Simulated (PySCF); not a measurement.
Computed vibrations of Ra(CH3)2

Ra(CH3)2 (singlet). PySCF 2.14.0, RKS B3LYP, Ra CRENBL with ECP78, C def2-SVP, H def2-SVP; non-relativistic Hamiltonian with scalar-relativistic core potentials where named; density fitting; no spin-orbit coupling. Central differences of gradients.

```xyz
9

Ra    0.2057    0.0513    0.0007
C    -1.4990   -0.3787    2.1477
H    -2.4229   -0.9182    1.8550
H    -1.0460   -0.9729    2.9696
H    -1.8424    0.5656    2.6217
C    -1.4841   -0.3660   -2.1611
H    -2.4614    0.1335   -1.9954
H    -1.1210   -0.0105   -3.1477
H    -1.7260   -1.4410   -2.2984
```

Run from Python with OMP_NUM_THREADS=2. Where DIIS fails, smearing, a level shift and second-order steps follow.
It took 2.4 min on 2 threads of Arm Neoverse V2, with other jobs on the host.

(1) What are the harmonic wavenumbers and infrared intensities?

(2) Is this a minimum?

## Answers

(1) Negative numbers are unstable modes, those under 60 cm⁻¹ near the noise; a finer grid moves soft modes by up to 10 cm⁻¹.
```json
{"cm⁻¹": "-78", "km/mol": "–", "symmetry": ""}
{"cm⁻¹": "52", "km/mol": "0.3", "symmetry": ""}
{"cm⁻¹": "78", "km/mol": "0.9", "symmetry": ""}
{"cm⁻¹": "294", "km/mol": "2.2", "symmetry": ""}
{"cm⁻¹": "301", "km/mol": "10.2", "symmetry": ""}
{"cm⁻¹": "309", "km/mol": "55.9", "symmetry": ""}
{"cm⁻¹": "315", "km/mol": "51.1", "symmetry": ""}
{"cm⁻¹": "320", "km/mol": "81.8", "symmetry": ""}
{"cm⁻¹": "398", "km/mol": "17.1", "symmetry": ""}
{"cm⁻¹": "1080", "km/mol": "70.8", "symmetry": ""}
{"cm⁻¹": "1084", "km/mol": "90.9", "symmetry": ""}
{"cm⁻¹": "1419", "km/mol": "0.2", "symmetry": ""}
{"cm⁻¹": "1420", "km/mol": "0.5", "symmetry": ""}
{"cm⁻¹": "1424", "km/mol": "0.6", "symmetry": ""}
{"cm⁻¹": "1426", "km/mol": "0.5", "symmetry": ""}
{"cm⁻¹": "2942", "km/mol": "137.1", "symmetry": ""}
{"cm⁻¹": "2946", "km/mol": "82.8", "symmetry": ""}
{"cm⁻¹": "3013", "km/mol": "58.2", "symmetry": ""}
{"cm⁻¹": "3021", "km/mol": "60.8", "symmetry": ""}
{"cm⁻¹": "3026", "km/mol": "46.1", "symmetry": ""}
{"cm⁻¹": "3032", "km/mol": "44.5", "symmetry": ""}
```

(2) No: 1 unstable; the lowest moves the atoms so:
```
Ra   0.00  0.00  0.00
C   -0.01  0.04  0.00
H   -0.01  0.03  0.00
H   -0.02  0.06  0.01
H   -0.02  0.05 -0.03
C    0.00  0.01  0.00
H   -0.20 -0.46  0.28
H   -0.26  0.51  0.09
H    0.44 -0.04 -0.36
```
